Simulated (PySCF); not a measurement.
Ge(Cl)(OH)2(OMe) (CH₅ClGeO₃), SMILES C[O][Ge]([OH])([OH])[Cl]. Atoms are numbered in the order given.

```xyz
11

C      2.3803    -0.6085    -0.4950
O      1.0409    -0.9094    -0.8716
Ge    -0.3237    -0.1997     0.0270
O     -0.5427    -0.8215     1.6749
O     -1.7708    -0.6053    -0.9156
Cl     0.0338     1.9195     0.2620
H      2.6517    -1.0695     0.4814
H      3.0503    -1.0249    -1.2745
H      2.5610     0.4874    -0.4261
H     -1.0333    -1.6656     1.6340
H     -1.5456    -0.6269    -1.8661
```

Coordinates come from a PBE-D3(BJ)/def2-SVP optimisation. The values are those of a single conformer.

Calculation: PBE/def2-TZVP in PySCF.

Atomic charges (e):

| atom | Mulliken | IAO | meta-Löwdin |
|---|---|---|---|
| C1 | -0.22 | -0.21 | -0.13 |
| O2 | … | -0.58 | -0.56 |
| Ge3 | 0.79 | 1.36 | 1.31 |
| O4 | … | -0.72 | -0.69 |
| O5 | … | -0.72 | -0.69 |
| Cl6 | -0.28 | -0.29 | -0.28 |
| H7 | 0.12 | 0.14 | 0.11 |
| H8 | 0.13 | 0.16 | 0.13 |
| H9 | 0.12 | 0.14 | 0.11 |
| H10 | … | 0.37 | 0.35 |
| H11 | … | 0.37 | 0.35 |

Problem. Fill in the missing entries. (An estimate is asked for; the answer gives what the named calculation found.)

Solution. 
- O2, Mulliken: -0.33
- O4, Mulliken: -0.49
- O5, Mulliken: -0.48
- H10, Mulliken: 0.32
- H11, Mulliken: 0.32
